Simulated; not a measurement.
Species: the thulium ion Tm+. Configuration: [Kr] 4d10 4f13 5s1.5 5p6 6s1 7s0.5 (fractional occupations, a model configuration). Method: scalar-relativistic Kohn-Sham, PBE, spin-polarised, spherical densities, point nucleus; open shells are filled with parallel spins first (spin-orbit coupling, left out, can overturn this in heavy ions); computed with a radial shooting solver on a logarithmic mesh with Libxc functionals.

Local quantities along the radius. ELF = 1/(1 + alpha^2) is the electron localisation function; alpha = (tau - tau_W)/tau_unif compares the Pauli kinetic energy density with that of the uniform gas (summed over spins). tau is taken from the large components.

r (bohr)	ELF	alpha
0.002306	0.999	0.02964
0.003201	0.999	0.03576
0.004479	0.998	0.04716
0.006218	0.995	0.06874
0.008632	0.987	0.1148
0.01198	0.951	0.2260
0.01663	0.789	0.5174
0.02328	0.432	1.147
0.03231	0.346	1.375
0.04486	0.601	0.8149
0.06227	0.743	0.5888
0.08644	0.519	0.9635
0.121	0.366	1.317
0.1679	0.686	0.6768
0.2331	0.615	0.7914
0.3236	0.250	1.732
0.4528	0.670	0.7018
0.6286	0.627	0.7714
0.8726	0.339	1.395
1.211	0.467	1.067
1.682	0.480	1.042
2.353	0.169	2.219
3.267	0.286	1.579
4.535	0.066	3.750
6.295	0.080	3.386
8.738	0.964	0.1929
12.23	1.000	0.02123
16.97	1.000	0.004426

On this mesh the ELF has minima near r = 0.027, 0.10, 0.32, 0.87, 2.8, 5.4 bohr, which separate the shells, and maxima near 0.062 (0.74), 0.20 (0.73), 0.53 (0.71), 1.4 (0.53), 3.8 (0.31).

Timing: the calculation behind this needed 0.49 s of wall time on one thread of Arm Neoverse N1. The host was shared with other jobs, which can slow a run.
